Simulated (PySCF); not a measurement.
A mixed set of molecules.

All values: CAM-B3LYP/def2-SVPD (PySCF) at GFN2-xTB geometries, gas phase, one conformer each. Core orbitals are frozen in the response; Δα² is half the sum of the squared differences of the principal polarisabilities.

**Question.** Rank by mean static polarisability, highest first.
A. `FCO[C@@H]1CC[C@H]1F`
B. `F[SiH2]C(Cl)(Cl)CCl`
C. `C([SiH2]NC=O)(C)=O`
D. `C=NC(=O)CO[SiH3]`
E. `[H]/N=C\[SiH2]/C=N/C`
F. `C[Si@](N)([SiH3])NC=O`

**Answer.** F (14.51 Å³), B (13.18 Å³), E (12.06 Å³), D (11.48 Å³), C (11.12 Å³), A (9.38 Å³).

**Question.** Rank by HOMO–LUMO gap, highest first.
A. `C[Si@](N)([SiH3])NC=O`
B. `F[SiH2]C(Cl)(Cl)CCl`
C. `S1[C@H](CO[SiH2]1)S[SiH3]`
D. `O=C([SiH2]NC=O)C`
E. `C=NC(=O)CO[SiH3]`
F. `FCO[C@@H]1CC[C@H]1F`

**Answer.** F (11.06 eV), B (10.46 eV), A (9.18 eV), C (8.72 eV), E (8.55 eV), D (8.41 eV).

All values together:

```
                 SMILES      formula  μ (D)  HOMO (eV)  LUMO (eV)  α (Å³)  Δα (Å³)  electrons  α per electron (Å³)
       CC(=O)[SiH2]NC=O    C3H7NO2Si   2.25      -8.65      -0.23   11.12     4.69         62                0.179
   [H]/N=C\[SiH2]/C=N/C     C3H8N2Si   2.52      -8.30      -0.13   12.06     6.02         54                0.223
  C[Si@](N)([SiH3])NC=O  C2H10N2OSi2   3.75      -8.38       0.80   14.51     3.32         72                0.202
       C=NC(=O)CO[SiH3]    C3H7NO2Si   5.17      -9.13      -0.59   11.48     5.98         62                0.185
[SiH3]S[C@H]1CO[SiH2]S1   C2H8OS2Si2   0.92      -8.32       0.41   17.29     7.11         88                0.196
    F[SiH2]C(Cl)(Cl)CCl   C2H4Cl3FSi   0.29     -10.03       0.44   13.18     2.29         90                0.146
    FCO[C@@H]1CC[C@H]1F      C5H8F2O   2.13      -9.67       1.39    9.38     2.14         64                0.147
```

Conformers: `[CH3:1][C:2](=[O:3])[SiH2:4][NH:5][CH:6]=[O:7]` with C1–C2–Si4–N5 -179°, C2–Si4–N5–C6 179°, Si4–N5–C6–O7 0°; `[H]/[N:6]=[CH:5]\[SiH2:4]/[CH:3]=[N:2]/[CH3:1]` with N2–C3–Si4–C5 -100°, C3–Si4–C5–N6 -120°; `[CH3:1][Si@:2]([NH2:3])([SiH3:4])[NH:5][CH:6]=[O:7]` with C1–Si2–N3–H 174° and -53°, C1–Si2–N5–C6 125°, Si2–N5–C6–O7 -1°; `[CH2:1]=[N:2][C:3](=[O:4])[CH2:5][O:6][SiH3:7]` with C1–N2–C3–O4 -93°, N2–C3–C5–O6 174°, C3–C5–O6–Si7 -3°; `[SiH3:1][S:2][C@H:3]1[CH2:4][O:5][SiH2:6][S:7]1` with Si1–S2–C3–C4 178°, S2–C3–C4–O5 166°, C3–C4–O5–Si6 -37°, C4–O5–Si6–S7 14°, O5–Si6–S7–C3 9°; `[F:1][SiH2:2][C:3]([Cl:4])([Cl:5])[CH2:6][Cl:7]` with F1–Si2–C3–Cl4 169°, Si2–C3–C6–Cl7 51°; `[F:1][CH2:2][O:3][C@@H:4]1[CH2:5][CH2:6][C@H:7]1[F:8]` with F1–C2–O3–C4 72°, C2–O3–C4–C5 -178°, O3–C4–C5–C6 -133°, C4–C5–C6–C7 14°, C5–C6–C7–F8 -132°, O3–C4–C7–C6 131°.

**Question.** How closely does the mean polarisability follow the number of electrons in this set?

**Answer.** The correlation coefficient is 0.69; α per electron runs from 0.146 to 0.223 Å³.

Run times: 7 timed runs behind this (TDDFT CAM-B3LYP/def2-SVPD; inputs of 11 to 17 atoms) needed 55 s to 2.6 min of wall time each (median 76 s), on one thread of various Arm Neoverse and Intel Xeon processors. The hosts were shared, so the times are rough.
